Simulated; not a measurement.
`C[SiH2]B1N[SiH2]1` + `C=NCF` → `FB1N[SiH2]1` + `C=NC[SiH2]C`  (formal exchange of groups at a B–Si bond)

Computed with an electronic-structure code on PBE0-D4/def2-TZVP structures; ΔE is electronic, products minus reactants. CBS: MP2 limit from def2 TZ/QZ plus the TZ coupled-cluster correction, frozen cores. Functionals use def2-TZVPP. B3LYP here is the variant with VWN-RPA as its local correlation; programs differ in this. Each species was taken in one conformer, which may not be the lowest.

(1) Is it downhill or uphill in electronic energy at CCSD(T)/CBS, and by how much? (An estimate is asked.)

(2) What do these levels give: ωB97X-V, ωB97M-V, r2SCAN, B3LYP, CCSD(T)/def2-TZVPP, MP2/def2-QZVPP? (Best estimate.)

Largest T1 diagnostic among the species: 0.014.

## Answers

(1) The program gave: Downhill: ΔE = -1.79 eV.

(2) The calculation gave: ωB97X-V -1.73, ωB97M-V -1.81, r2SCAN -1.75, B3LYP -1.75, CCSD(T)/def2-TZVPP -1.77, MP2/def2-QZVPP -1.92 eV.

From PBE to PBE0 (25 % exact exchange), in def2-TZVPP and without D4, ΔE moves by −0.05 eV.

Wall-clock times of runs on species here (7 to 14 atoms): PBE0-D4/def2-TZVPP single point (4 runs), 1.8 to 4 s each; CCSD(T)/def2-TZVPP single point (4 runs), 38 s to 3.6 min each. They ran on 2 to 4 threads of various AMD EPYC and Arm Neoverse processors. The hosts were shared, and the program was a development build.
